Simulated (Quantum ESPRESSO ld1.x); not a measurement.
Values are calculated unless marked as measured or tabulated.
Cm XXXII, configuration [Kr] 4d10 4f14 5s2 5p3. Level of theory: scalar-relativistic Kohn-Sham, LDA (Slater exchange, Perdew-Wang correlation), spin-polarised, spherical densities, point nucleus; open shells are filled with parallel spins first (ld1.x of Quantum ESPRESSO 7.5).

Unscreened Slater integrals over Kohn-Sham orbitals (hartree). They are taken over the spin-up orbitals.

F0(5p,5p): 1.4390
F2(5p,5p): 0.77426
F0(5p,5s): 1.4965
G1(5p,5s): 0.99170
F0(5p,4f): 1.7537
F2(5p,4f): 0.58446
G2(5p,4f): 0.17727
G4(5p,4f): 0.16748
F0(5p,4d): 1.7433
F2(5p,4d): 0.60137
G1(5p,4d): 0.17042
G3(5p,4d): 0.17461
F0(5s,5s): 1.5659
F0(5s,4f): 1.8744
G3(5s,4f): 0.21917
F0(5s,4d): 1.8622
G2(5s,4d): 0.22749
F0(4f,4f): 2.8528
F2(4f,4f): 1.4909
F4(4f,4f): 0.96754
F6(4f,4f): 0.70610
F0(4f,4d): 2.7643
F2(4f,4d): 1.3776
F4(4f,4d): 0.89393
G1(4f,4d): 1.4787
G3(4f,4d): 0.99550
G5(4f,4d): 0.72391
F0(4d,4d): 2.7235
F2(4d,4d): 1.3888
F4(4d,4d): 0.93969

Derived for the open shells (J is the average intra-shell exchange parameter used in DFT+U). 5p: J = F2/5 = 0.1549 hartree.

Cost: the run behind this took 1.5 s of wall time on one thread (processor not recorded).
